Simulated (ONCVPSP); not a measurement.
**Cutoff test, Sr, ONCV**

```json
{"Element": "Sr (Z = 38)", "Generator": "ONCVPSP 4.0.1", "Type": "optimised norm-conserving Vanderbilt (ONCV)", "Functional": "PBE", "Relativity": "fully relativistic", "Frozen core": "[Ar] 3d10", "Valence charge": "10", "Reference configuration": "4s2 4p6 5s1.5 5p0.5", "Partial waves": "4s+5s: rc 2.70 bohr, ncon 4, nbas 8, qcut 4.7 1/bohr, 2 projectors; 4p+5p: rc 3.05 bohr, ncon 4, nbas 9, qcut 3.6 1/bohr, 2 projectors; d scattering state at 0.31 Ha: rc 3.15 bohr, ncon 5, nbas 8, qcut 2.9 1/bohr, 3 projectors, debl 3.5 Ha", "Local potential": "polynomial inside 2.50 bohr (lpopt 5, dvloc0 0 Ha)", "Core correction": "none"}
```

Open shells are filled in proportion to 2j + 1.

In the d channel the program set the typed energies aside and used -0.063, 3.437, 6.937 Ha (j = l + 1/2; the other j can differ).

Q: For each optimised wave give the share of its norm inside rc, the residual kinetic energy above qcut (Ha) and the cutoffs (Ha) for errors of 10, 1, 0.1 and 0.01 mHa per electron.

A:

```csv
wave,norm inside rc,residual KE,10 mHa,1 mHa,0.1 mHa,0.01 mHa
4s,0.988,1.4e-07,2.9,3.8,5.5,8.4
5s,0.124,7.7e-07,2.2,3.6,7.4,9.3
4p j=3/2,0.979,1.3e-04,4.5,5.5,7.7,26.7
5p j=3/2,0.062,4.2e-05,3.2,4.8,6.1,9.0
4p j=1/2,0.982,1.5e-04,4.5,5.6,8.0,27.4
5p j=1/2,0.068,5.6e-05,3.3,4.9,6.3,10.1
d projector 1 j=5/2,0.541,1.5e-02,4.7,17.4,21.8,24.4
d projector 2 j=5/2,0.185,1.1e+00,28.7,32.0,37.8,47.6
d projector 3 j=5/2,0.141,1.8e+00,32.4,38.0,42.7,51.7
d projector 1 j=3/2,0.551,1.6e-02,4.8,17.6,21.8,24.4
d projector 2 j=3/2,0.186,1.1e+00,28.7,32.0,37.8,47.6
d projector 3 j=3/2,0.142,1.8e+00,32.4,37.9,42.6,51.6
```

The occupied waves need 5.6 Ha and 8.0 Ha for 1 and 0.1 mHa. The cutoffs count occupied waves only; projector 3 of the d channel, the hardest unoccupied one, needs 38 Ha at the loose tolerance.

Time and hardware: the ONCVPSP run behind this took 6.8 s of wall time on one thread (processor not recorded).
